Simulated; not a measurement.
Ru(C5H4Me)(CO)2(SCN) (C9H7NO2RuS). Total charge 0; singlet. Geometry r2SCAN-D4/def2-SVP; atoms count from 1.

Cartesian coordinates in Å:
```
Ru -0.002 1.060 0.238
C -0.490 -1.192 -0.156
C -0.288 -1.956 -1.419
C 0.463 -1.053 0.906
C -0.157 -0.310 1.972
C -1.474 0.044 1.552
C -1.674 -0.491 0.229
H -0.835 -1.499 -2.256
H -0.666 -2.983 -1.280
H 0.777 -2.016 -1.682
H 1.470 -1.471 0.904
H 0.295 -0.071 2.936
H -2.207 0.597 2.139
H -2.586 -0.414 -0.365
C 1.488 1.991 0.852
O 2.410 2.540 1.269
C -0.963 2.644 0.029
O -1.599 3.602 -0.060
S 0.821 1.248 -2.034
C 2.152 0.233 -1.917
N 3.065 -0.504 -1.856
```

In the def2 sets Ru takes a core potential; there is no spin–orbit coupling.

(1) Estimate the Mulliken populations from the PBE0/def2-TZVP orbitals of the program.

(2) And the Mayer bond orders between bonded heavy atoms (over 0.3)?

## Answers

(1) 
```tsv
atom	charge (e)	d electrons
Ru1	0.34	6.61
C2	0.19	–
C3	-0.45	–
C4	-0.19	–
C5	-0.15	–
C6	-0.15	–
C7	-0.21	–
H8	0.15	–
H9	0.15	–
H10	0.18	–
H11	0.19	–
H12	0.16	–
H13	0.16	–
H14	0.16	–
C15	0.04	–
O16	-0.10	–
C17	0.01	–
O18	-0.11	–
S19	-0.15	–
C20	-0.08	–
N21	-0.11	–
```
Mulliken values and Mayer orders depend strongly on the basis.

(2) Ru1–C4 0.44 (2.26 Å); Ru1–C5 0.43 (2.22 Å); Ru1–C6 0.42 (2.22 Å); Ru1–C7 0.43 (2.28 Å); Ru1–C15 1.13 (1.86 Å); Ru1–C17 1.14 (1.86 Å); Ru1–S19 0.90 (2.42 Å); C2–C3 0.98 (1.49 Å); C2–C4 1.22 (1.43 Å); C2–C7 1.21 (1.43 Å); C4–C5 1.18 (1.44 Å); C5–C6 1.28 (1.43 Å); C6–C7 1.16 (1.44 Å); C15–O16 2.26 (1.15 Å); C17–O18 2.25 (1.15 Å); S19–C20 1.26 (1.68 Å); C20–N21 2.84 (1.17 Å).
